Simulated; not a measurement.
Which is lower?

The two ends of one reaction step of CH$_{7}$FOSi, singlet (PBE0-D4/def2-TZVP).

A:

```json
{"atom": "Si1", "x (Å)": "-0.8741", "y (Å)": "0.6045", "z (Å)": "1.6253"}
{"atom": "O2", "x (Å)": "1.0959", "y (Å)": "-0.4055", "z (Å)": "-0.3363"}
{"atom": "C3", "x (Å)": "0.5791", "y (Å)": "-0.7590", "z (Å)": "-1.6004"}
{"atom": "H4", "x (Å)": "-1.8253", "y (Å)": "1.2502", "z (Å)": "2.5658"}
{"atom": "H5", "x (Å)": "-1.6332", "y (Å)": "-0.0721", "z (Å)": "0.5502"}
{"atom": "H6", "x (Å)": "0.0131", "y (Å)": "-0.3182", "z (Å)": "2.3626"}
{"atom": "H7", "x (Å)": "1.3419", "y (Å)": "0.5232", "z (Å)": "-0.3531"}
{"atom": "F8", "x (Å)": "-0.0064", "y (Å)": "1.8050", "z (Å)": "0.9927"}
{"atom": "H9", "x (Å)": "1.3248", "y (Å)": "-0.6434", "z (Å)": "-2.3952"}
{"atom": "H10", "x (Å)": "0.2949", "y (Å)": "-1.8103", "z (Å)": "-1.5488"}
{"atom": "H11", "x (Å)": "-0.3107", "y (Å)": "-0.1744", "z (Å)": "-1.8629"}
```

B:

Si1  (-0.974, -0.206, 1.137)
O2  (0.166, 0.219, 0.008)
C3  (0.392, -0.558, -1.158)
H4  (-0.908, 0.835, 2.183)
H5  (-2.316, -0.250, 0.499)
H6  (-0.658, -1.550, 1.686)
H7  (1.156, 1.527, 0.056)
F8  (1.764, 2.244, -0.011)
H9  (1.184, -0.079, -1.733)
H10  (0.707, -1.572, -0.895)
H11  (-0.513, -0.609, -1.772)
(Å)

Computed with an electronic-structure code (basis: def2-TZVPP); correlated methods freeze the cores. B3LYP uses VWN-RPA correlation.

(1) Which structure is lower at CCSD(T), and by how much? (To be estimated.)

T1 diagnostic: at most 0.011.

## Answers

(1) Computed: A, by 0.191 eV (electronic energy, against the other). By their contacts, A is a complex of SiH₃F ([F][SiH3]) + CH₄O ([CH3][OH]) and B is a complex of CH₆OSi ([CH3][O][SiH3]) + HF.

All methods give the same order:

| method | E(B) − E(A) (eV) |
| --- | --- |
| SPW92 | 0.081 |
| PBE-D4 | 0.178 |
| BLYP-D4 | 0.193 |
| r2SCAN-D4 | 0.227 |
| B97M-V | 0.291 |
| PBE0-D4 | 0.178 |
| B3LYP-D4 | 0.195 |
| r2SCAN0-D4 | 0.213 |
| BHLYP-D4 | 0.215 |
| CAM-B3LYP-D4 | 0.197 |
| wB97X-V | 0.228 |
| wB97M-V | 0.237 |
| B2PLYP | 0.203 |
| PBE-QIDH | 0.174 |
| RPA on PBE | 0.219 |
| HF | 0.303 |
| MP2 | 0.160 |
| CCSD | 0.210 |
| CCSD(T) | 0.191 |

Labels in which every atom is bracketed show which atoms are joined, not bond orders.

For scale, one of the runs: CCSD(T)/def2-TZVPP, 233 basis functions (an equivalent command: `dft run in.yaml --threads 4`). The run took 42 s on 4 CPU threads (shared host), with 4.2 GiB of host memory at its peak.
